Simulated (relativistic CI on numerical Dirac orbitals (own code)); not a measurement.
Hyperfine structure of Pa⁸⁷⁺, mass number 231

Calculated at this level of theory: Dirac-Coulomb-Breit CI, orbitals from a KLI potential per configuration, QED by a radiative potential, unscaled Slater integrals (own radial code, finite nucleus).

CI space (outside the closed core 1s2): 2s2, 2s 2p, 2p2, 2p 3s, 2p 3p, 2s 3s, 2s 3p, 2s 3d, 2s 4s, 2s 4p, 2s 4d, 2s 4f, 3s2, 3s 3p, 3p2. Levels of other configurations are missing.

Nuclear spin I = 3/2, μ = 1.99 μN, Q = -1.72 b (tables of Stone and Pyykkö). The electronic factors are computed for point nuclear moments, without core polarisation or the Bohr-Weisskopf and QED corrections.

```json
{"Level": "2s 2p 3P°_1", "E (10³ cm⁻¹)": "2397", "A (GHz)": "62280", "B (GHz)": "255"}
{"Level": "2s 2p 3P°_2", "E (10³ cm⁻¹)": "33616", "A (GHz)": "25020", "B (GHz)": "-6120"}
{"Level": "2s 2p 1P°_1", "E (10³ cm⁻¹)": "34590", "A (GHz)": "-20390", "B (GHz)": "-3310"}
{"Level": "2p2 3P_1", "E (10³ cm⁻¹)": "36726", "A (GHz)": "-5047", "B (GHz)": "-3050"}
{"Level": "2p2 1D_2", "E (10³ cm⁻¹)": "36860", "A (GHz)": "9570", "B (GHz)": "-5920"}
{"Level": "2p2 3P_2", "E (10³ cm⁻¹)": "68442", "A (GHz)": "2277", "B (GHz)": "-174"}
{"Level": "2s 3s 3S_1", "E (10³ cm⁻¹)": "145601", "A (GHz)": "60530", "B (GHz)": "2.45"}
{"Level": "2s 3p 3P°_1", "E (10³ cm⁻¹)": "146516", "A (GHz)": "51560", "B (GHz)": "-0.747"}
```

Levels with J = 0, under 50 % of one LS term, or S terms without an open s electron are left out. Small factors come from cancelling terms and can be off by tens of per cent or more.

At this charge energies of transitions that change n are usually good to better than 1 %, and those within a shell (Δn = 0) to a few per cent.

**Question.** Give the hyperfine levels of 2s 2p 3P°_1 relative to its centre of gravity.

**Answer.** With K = F(F + 1) − I(I + 1) − J(J + 1), E = AK/2 + B[¾K(K + 1) − I(I + 1)J(J + 1)]/[2I(2I − 1)J(2J − 1)]: F = 1/2: -155400, F = 3/2: -62530, F = 5/2: 93480 GHz.

LS names give the leading component of a level, which can be under half, so a name can repeat, a term be missing and a line seem to break the LS rules.

Timing: the calculation behind this took 0.88 s on one thread (processor not recorded).
